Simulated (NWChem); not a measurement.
```csv
,SMILES,formula,geometry optimised at
A,[OH][Sn]([OH])([OH])[OH],SnH4O4,PBE0/def2-SVP
B,OB1OCCO1,C2H5BO3,B3LYP/6-31G* (spherical d)
C,Br[Se]I,SeIBr,PBE0/def2-SVP
D,[SiH3][O][AlH][Cl],AlSiH4OCl,B3LYP/6-31G* (spherical d)
```

Rank by dipole moment, lowest first, as NWChem gives it at PBE/def2-SVP; def2 core potentials past Kr. Flexible species stand in one conformer each, which need not be the lowest.

A (0.00 D), C (0.51 D), D (0.89 D), B (2.30 D)
